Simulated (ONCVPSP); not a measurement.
## Pseudopotential generation for oxygen (O): ONCV, PBE, scalar-relativistic.

The input file (ONCVPSP 4.0.1):

```
# ATOM AND REFERENCE CONFIGURATION
# atsym  z   nc   nv     iexc    psfile
  O 8.00    1    2        4      upf
#
#   n    l    f
    1    0    2.00
    2    0    2.00
    2    1    4.00
#
# PSEUDOPOTENTIAL AND OPTIMIZATION
# lmax
    2
#
#   l,   rc,      ep,       ncon, nbas, qcut
    0    0.70    0.00    5    8   10.50
    1    1.10    0.00    3    6   13.20
    2    0.95    0.07    3    7   10.60
#
# LOCAL POTENTIAL
# lloc, lpopt,  rc(5),   dvloc0
    4    5    0.45    0.00
#
# VANDERBILT-KLEINMAN-BYLANDER PROJECTORs
# l, nproj, debl
    0    2    0.40
    1    2    2.60
    2    2    3.60
#
# MODEL CORE CHARGE
# icmod, fcfact, rcfact
    3    1.75    1.55
#
# LOG DERIVATIVE ANALYSIS
# epsh1, epsh2, depsh
   -2.00    5.00    0.02
#
# OUTPUT GRID
# rlmax, drl
    6.00    0.01
#
# TEST CONFIGURATIONS
# ncnf
    4
# nvcnf
#   n    l    f
    2
    2    0    2.00
    2    1    3.00
#
    2
    2    0    2.00
    2    1    2.00
#
    2
    2    0    2.00
    2    1    1.00
#
    2
    2    0    1.00
    2    1    4.00
#
```

Command:

```bash
oncvpsp.x < O.dat > O.out
```

Resulting log (shortened: citation, most of the input echo, consistency checks and plot data are left out):

```
ONCVPSP  (Optimized Norm-Conservinng Vanderbilt PSeudopotential)
scalar-relativistic version 4.0.1

#   n    l    f        energy (Ha)
    1    0    2.00    -1.8914769E+01
    2    0    2.00    -8.8057190E-01
    2    1    4.00    -3.3186936E-01

Reference configufation results
  iterations    20
  all-electron total energy (Ha)   -7.50018258D+01

Begin loop to  construct optimized pseudo wave functions
and semi-local pseudopoentials for all angular momenta

WARNING wellstate: negative energy specified for n= 3 l=  0
WARNING scattering state with energy  0.25000000
WARNING will be used for the first projector

   Wellstate for l =  0  n =  3
     eigenvalue =   0.2500
     asymptotic potential =   0.7500
     half-point radius =  4.9226

Calculating optimized projector #   1

 for l=   0

    Fraction of norm inside rc  0.186415
    Optimizing pswf for qcut=  10.53 a_B^-1,  ecut=  55.40 Ha
    Residual kinetic energy error=  1.37D-03 Ha

    Energy error per electron        Cutoff
         Ha          eV             Ha
         0.01000     0.27211       27.89
         0.00100     0.02721      117.31
         0.00010     0.00272      309.44
         0.00001     0.00027      360.25

Calculating optimized projector #   2

 for l=   0

    Fraction of norm inside rc  0.026540
    Optimizing pswf for qcut=  10.53 a_B^-1,  ecut=  55.40 Ha
    Residual kinetic energy error=  1.54D-04 Ha

    Energy error per electron        Cutoff
         Ha          eV             Ha
         0.01000     0.27211       18.91
         0.00100     0.02721       36.96
         0.00010     0.00272       84.15
         0.00001     0.00027      423.81

   Wellstate for l =  1  n =  4
     eigenvalue =   2.2681
     asymptotic potential =   2.7681
     half-point radius =  3.2060

Calculating optimized projector #   1

 for l=   1

    Fraction of norm inside rc  0.498557
    Optimizing pswf for qcut=  13.21 a_B^-1,  ecut=  87.24 Ha
    Residual kinetic energy error=  1.19D-07 Ha

    Energy error per electron        Cutoff
         Ha          eV             Ha
         0.01000     0.27211       37.83
         0.00100     0.02721       51.92
         0.00010     0.00272       63.12
         0.00001     0.00027       72.43

Calculating optimized projector #   2

 for l=   1

    Fraction of norm inside rc  0.078489
    Optimizing pswf for qcut=  13.21 a_B^-1,  ecut=  87.24 Ha
    Residual kinetic energy error=  1.70D-07 Ha

    Energy error per electron        Cutoff
         Ha          eV             Ha
         0.01000     0.27211       35.97
         0.00100     0.02721       51.52
         0.00010     0.00272       63.80
         0.00001     0.00027       73.65

   Wellstate for l =  2  n =  3
     eigenvalue =   0.0700
     asymptotic potential =   0.5700
     half-point radius = 29.5581

   Wellstate for l =  2  n =  4
     eigenvalue =   3.6700
     asymptotic potential =   4.1700
     half-point radius =  2.3532

Calculating optimized projector #   1

 for l=   2

    Fraction of norm inside rc  0.000006
    Optimizing pswf for qcut=  10.58 a_B^-1,  ecut=  55.96 Ha
    Residual kinetic energy error=  3.32D-10 Ha

    Energy error per electron        Cutoff
         Ha          eV             Ha
         0.01000     0.27211        0.06
         0.00100     0.02721        0.31
         0.00010     0.00272        0.88
         0.00001     0.00027        4.04

Calculating optimized projector #   2

 for l=   2

    Fraction of norm inside rc  0.083533
    Optimizing pswf for qcut=  10.58 a_B^-1,  ecut=  55.96 Ha
    Residual kinetic energy error=  2.26D-05 Ha

    Energy error per electron        Cutoff
         Ha          eV             Ha
         0.01000     0.27211       20.74
         0.00100     0.02721       35.27
         0.00010     0.00272       48.40
         0.00001     0.00027       60.45

Construct Vanderbilt / Kleinmman-Bylander projectors

B matrix Hermiticity error, ll=   0
   1   2    3.8654E-05

  Orthonormal projector coefficients -1.0104E+02  1.3184E+01

B matrix Hermiticity error, ll=   1
   1   2   -1.2534E-04

  Orthonormal projector coefficients -6.0452E+00 -2.3544E+00

B matrix Hermiticity error, ll=   2
   1   2    5.7932E-07

  Orthonormal projector coefficients -2.1626E+01 -2.8447E+00

Model core correction analysis
  based on d2Exc/dn_idn_j

d2excae - all-electron derivatives

   -5.340139D-02   -4.550065D-02
   -4.550282D-02   -4.343596D-02

d2excps - pseudofunction derivatives with no core correction

   -5.214926D-02   -4.725456D-02
   -4.725561D-02   -4.576091D-02

rms 2nd derivative error    1.811193E-03

rmatch, rhocmatch    0.3760   11.8701

Teter function model core charge with specified parameters

d2excps - pseudofunction derivatives with core correction

   -5.217016D-02   -4.650015D-02
   -4.650183D-02   -4.439508D-02

rms 2nd derivative error    1.052714E-03

Pseudoatom total energy  -15.802095

Diagnostic tests using Vanderbilt-Kleinman-Bylander pseudopotentials
  1 or more projectors used as specified by nproj input data

   l    rcore       rmatch      e in        delta e   norm test  slope test

   0   0.7004018   0.7216675  -0.8805719  -0.0000093   1.0000527   1.0000249
   0   0.7004018   0.7216675   0.2500000   0.0000470   1.0002194   1.0002194

   1   1.1035545   1.1370608  -0.3318694  -0.0000085   1.0000370   1.0000473
   1   1.1035545   1.1370608   2.2681306  -0.0000051   1.0001924   1.0001924

   2   0.9502639   0.9791160   0.0700000  -0.0000595   1.0000791   1.0000791
   2   0.9502639   0.9791160   3.6700000   0.0000209   1.0001882   1.0001882

 Testing for bound ghosts
   n   l    E NL Schr. Eq   E Basis Diag.   E Cutoff

       0                      -13.581011    529.84  WARNING - GHOST(-)
   1   0       -0.880581       -0.697713    529.84

   2   1       -0.331878       -0.306015    126.05

 Testing for highly-localized positive-energy ghosts
       l    <radius>/rc     E Basis Diag.   E Cutoff

Test configuration 0

   n   l     f        eae           eps        diff
   1   0  2.0000  -18.91476935
   2   0  2.0000   -0.88057190   -0.88058122   -9.32D-06
   2   1  4.0000   -0.33186936   -0.33187789   -8.54D-06

    Total energies and differences
      AE_ref= -7.50018258D+01  AE_tst= -7.50018258D+01  dif=  0.00D+00
      PS_ref= -1.58020948D+01  PS_tst= -1.58020948D+01  dif= -2.84D-14
      PSP excitation error=  2.84D-14

Test configuration 1

   n   l     f        eae           eps        diff
   1   0  2.0000  -19.60819054
   2   0  2.0000   -1.45761465   -1.45768636   -7.17D-05
   2   1  3.0000   -0.89851879   -0.89816350    3.55D-04

    Total energies and differences
      AE_ref= -7.50018258D+01  AE_tst= -7.43980121D+01  dif=  6.04D-01
      PS_ref= -1.58020948D+01  PS_tst= -1.51983655D+01  dif=  6.04D-01
      PSP excitation error=  8.43D-05

Test configuration 2

   n   l     f        eae           eps        diff
   1   0  2.0000  -20.49678569
   2   0  2.0000   -2.14418580   -2.14368110    5.05D-04
   2   1  2.0000   -1.58911092   -1.58702913    2.08D-03

    Total energies and differences
      AE_ref= -7.50018258D+01  AE_tst= -7.31637494D+01  dif=  1.84D+00
      PS_ref= -1.58020948D+01  PS_tst= -1.39650973D+01  dif=  1.84D+00
      PSP excitation error=  1.08D-03

Test configuration 3

   n   l     f        eae           eps        diff
   1   0  2.0000  -21.56493167
   2   0  2.0000   -2.92121457   -2.91809811    3.12D-03
   2   1  1.0000   -2.38713604   -2.37963298    7.50D-03

    Total energies and differences
      AE_ref= -7.50018258D+01  AE_tst= -7.11841145D+01  dif=  3.82D+00
      PS_ref= -1.58020948D+01  PS_tst= -1.19897227D+01  dif=  3.81D+00
      PSP excitation error=  5.34D-03

Test configuration 4

   n   l     f        eae           eps        diff
   1   0  2.0000  -19.61220693
   2   0  1.0000   -1.46270236   -1.46248276    2.20D-04
   2   1  4.0000   -0.90252812   -0.90273197   -2.04D-04

    Total energies and differences
      AE_ref= -7.50018258D+01  AE_tst= -7.38383737D+01  dif=  1.16D+00
      PS_ref= -1.58020948D+01  PS_tst= -1.46387266D+01  dif=  1.16D+00
      PSP excitation error=  8.39D-05
```

Note: ghosts flagged at negative energy: s at -369.6 eV; no localised positive-energy state flagged. A true bound ghost makes a file unfit for plane-wave use.

The run took about 2.7 s on one core of a shared server CPU.
